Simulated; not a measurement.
Task: The table gives one normalised radial function P(r) = r R(r) (large component) of Og9+ in [Rn] 5f14 6d(3/2: 4, 5/2: 5) (r in bohr). Method: Dirac Kohn-Sham, relativistic LDA (MacDonald-Vosko exchange, VWN5 correlation), spin-unpolarised, spherical densities, finite nucleus; Fermi nuclear charge, rms radius 6.14 fm (estimated from 0.836 A^(1/3) + 0.57 fm); computed with a radial shooting solver on a logarithmic mesh with Libxc functionals.

| r | P |
|---|---|
| 0.0004268 | 0.0010 |
| 0.0005693 | 0.0016 |
| 0.0007593 | 0.0027 |
| 0.001021 | 0.0045 |
| 0.001362 | 0.0075 |
| 0.001816 | 0.0122 |
| 0.002422 | 0.0198 |
| 0.003256 | 0.0320 |
| 0.004343 | 0.0503 |
| 0.005793 | 0.0773 |
| 0.007726 | 0.1148 |
| 0.01031 | 0.1630 |
| 0.01385 | 0.2182 |
| 0.01848 | 0.2624 |
| 0.02465 | 0.2685 |
| 0.03287 | 0.1988 |
| 0.0442 | 0.0230 |
| 0.05895 | -0.2101 |
| 0.07862 | -0.3611 |
| 0.1049 | -0.2409 |
| 0.1399 | 0.1641 |
| 0.188 | 0.4898 |
| 0.2508 | 0.2304 |
| 0.3345 | -0.4479 |
| 0.4461 | -0.6583 |
| 0.5998 | 0.0901 |
| 0.8 | 0.9944 |
| 1.067 | 1.1757 |
| 1.423 | 0.7175 |
| 1.898 | 0.2432 |
| 2.552 | 0.0392 |
| 3.404 | 0.0028 |

Which n and l does it have? It may be an empty orbital.

Result: n = 6, l = 1: the number of nodes gives n - l - 1 = 4, the rise at small r points to l (this Dirac orbital starts outside the nucleus as r^gamma with gamma = sqrt((l + 1)^2 - (Z/c)^2) = 1.81; the j = 3/2 orbital of l + 1 starts with the same power, but with a smaller coefficient, and then steepens), and the extent must fit the shell. The curve is that of 6p3/2; the two j differ most near the nucleus, where j = l - 1/2 has the larger amplitude, and in heavy atoms j = l - 1/2 is also the more compact. 6p3/2: eigenvalue -210.24 eV, 4 radial nodes at r = 0.0455, 0.126, 0.278, 0.585 bohr, <r> = 1.04 bohr, 90 % of the charge inside 1.46 bohr.

The run behind this took 0.21 s of wall time on one thread (processor not recorded).
